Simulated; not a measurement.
The numbers below are computed, except where a source is named.
The selenium ion Se33+, configuration 1s1. Code: a radial shooting solver on a logarithmic mesh with Libxc functionals. Model: Dirac Kohn-Sham, BLYP, spin-unpolarised, spherical densities, finite nucleus; Fermi nuclear charge, rms radius 4.14 fm.

Unscreened Slater integrals over Kohn-Sham orbitals (hartree). Large and small components are both included. Empty in this configuration: 2s1/2.

integral           value
F0(1s1/2,1s1/2)   21.703
F0(1s1/2,2s1/2)   7.1063
G0(1s1/2,2s1/2)  0.73599
F0(2s1/2,2s1/2)   5.0693

Time and hardware: the calculation behind this took 0.02 s of wall time on one thread (processor not recorded).
